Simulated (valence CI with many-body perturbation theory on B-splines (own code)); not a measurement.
## Forbidden lines of Bh XCV

Level of theory: relativistic CI+MBPT: three valence electrons over a frozen Dirac-Fock core [Ne], a basis of 11 s, 11 p, 10 d, 8 f, 5 g, 2 h functions for each j, with the one-electron correlation potential Σ1 (screened to all orders), the two-electron term Σ2, the three-electron term Σ3, Breit, model QED; selected single and double excitations, second order for the rest, scaled by the run's own slope (own B-spline code, finite nucleus).

The last digits are not significant, and no measured levels were compared; by estimate large intervals hold to a few tenths of a per cent, small ones and those within an open d or f shell to about a per cent.

Lines 1 to 32 of 32 in falling wavelength, among levels below 9680.6 eV, chosen from the decays that carry over 1 % of a level's rate. Wavelengths and rates use the calculated energies. Electric multipoles are in the length gauge, E1 and E2 with the static RPA response of the core. Weak lines are less certain than strong ones. Lines between different terms over intervals too small for the method are left out, as are lines whose strength nearly cancels. The highest levels of a list are the least certain.

Levels are named by their leading jj configuration (3d3/2^4 stands for four electrons in 3d with j = 3/2), which in mixed levels can hold well under half, so a name can repeat and another be missing. Letters in brackets count levels of one name in rising energy.

```
λ vac (Å)                          Upper                       Lower  Type   A (s⁻¹)  Branch %
    5.435         (3s 3p3/2 3d5/2) J=9/2      (3s 3p1/2 3d5/2) J=7/2    M1  5.13e+10      83.6
    5.435         (3s 3p3/2 3d5/2) J=9/2      (3s 3p1/2 3d5/2) J=7/2    E2  2.96e+09       4.8
    5.426     (3s 3p1/2 3p3/2) J=3/2 [a]          (3s 3p1/2^2) J=1/2    M1  5.34e+10       6.9
    5.374         (3s 3p3/2 3d5/2) J=9/2  (3s 3p1/2 3d5/2) J=5/2 [a]    E2  5.66e+09       9.2
    5.354         (3s 3p1/2 3p3/2) J=5/2          (3s 3p1/2^2) J=1/2    E2  7.60e+09      15.7
    5.300             (3s^2 3p3/2) J=3/2          (3s^2 3p1/2) J=1/2    M1  5.14e+10      47.8
    5.300             (3s^2 3p3/2) J=3/2          (3s^2 3p1/2) J=1/2    E2  9.33e+09       8.7
    5.272         (3s 3p3/2 3d5/2) J=1/2      (3s 3p1/2 3d5/2) J=3/2    M1  5.22e+10       1.1
    4.230     (3s 3p1/2 3d3/2) J=3/2 [a]          (3s^2 3p1/2) J=1/2    E2  4.70e+09       3.9
    4.183         (3s 3p1/2 3d3/2) J=5/2          (3s^2 3p1/2) J=1/2    E2  1.93e+10      22.9
    4.142          (3p1/2^2 3d3/2) J=3/2          (3s 3p1/2^2) J=1/2    E2  2.97e+10       7.7
    3.611  (3p1/2 3d3/2 3d5/2) J=7/2 [a]      (3s 3p1/2 3d3/2) J=5/2    E2  3.90e+10       1.6
    3.610          (3p1/2 3d5/2^2) J=9/2  (3s 3p1/2 3d5/2) J=5/2 [b]    E2  4.55e+10       1.2
    3.603          (3p1/2 3d5/2^2) J=3/2      (3s 3p1/2 3d5/2) J=3/2    E2  6.64e+10       1.4
    3.598             (3s 3d5/2^2) J=7/2          (3s^2 3d5/2) J=5/2    E2  1.24e+11       2.0
    3.594          (3p1/2 3d5/2^2) J=5/2  (3s 3p1/2 3d5/2) J=5/2 [b]    E2  8.00e+10       1.8
    3.592          (3p1/2 3d5/2^2) J=9/2      (3s 3p1/2 3d5/2) J=7/2    E2  7.38e+10       1.9
    3.590     (3s 3p1/2 3d5/2) J=5/2 [b]          (3s^2 3p1/2) J=1/2    E2  6.94e+10       3.2
    3.588             (3s 3d5/2^2) J=3/2          (3s^2 3d5/2) J=5/2    E2  1.04e+11       1.5
    3.588      (3p1/2 3d3/2 3d5/2) J=9/2      (3s 3p1/2 3d3/2) J=5/2    E2  5.66e+10       2.7
    3.586         (3s 3p1/2 3d5/2) J=3/2          (3s^2 3p1/2) J=1/2    E2  7.57e+10       1.8
    3.575          (3p1/2^2 3d5/2) J=5/2          (3s 3p1/2^2) J=1/2    E2  5.99e+10       2.6
    3.575          (3p1/2 3d5/2^2) J=7/2  (3s 3p1/2 3d5/2) J=5/2 [a]    E2  7.44e+10       1.7
    3.573         (3s 3p3/2 3d5/2) J=1/2          (3s^2 3p3/2) J=3/2    E2  7.55e+10       1.5
    3.560  (3p1/2 3d3/2 3d5/2) J=3/2 [a]  (3s 3p1/2 3d3/2) J=3/2 [a]    E2  4.72e+10       1.4
    3.554      (3p1/2 3d3/2 3d5/2) J=1/2  (3s 3p1/2 3d3/2) J=3/2 [a]    E2  5.33e+10       2.1
    3.552          (3p1/2 3d5/2^2) J=1/2  (3s 3p1/2 3d5/2) J=5/2 [b]    E2  6.90e+10       1.2
    2.163             (3s^2 4p1/2) J=1/2          (3s^2 3p3/2) J=3/2    E2  2.04e+12       1.4
    1.857             (3s^2 4p3/2) J=3/2          (3s^2 3p3/2) J=3/2    E2  1.18e+12       1.5
    1.375             (3s^2 4p3/2) J=3/2          (3s^2 3p1/2) J=1/2    E2  1.21e+12       1.5
    1.317             (3s^2 4f5/2) J=5/2          (3s^2 3p1/2) J=1/2    E2  1.59e+13       1.5
    1.290         (3s 3p1/2 4d5/2) J=3/2          (3s^2 3p1/2) J=1/2    E2  3.83e+12       1.0
```

Time and hardware: the run behind this took 82 s (wall time) on one thread of Arm Neoverse V1. The host was shared, so the time is rough.
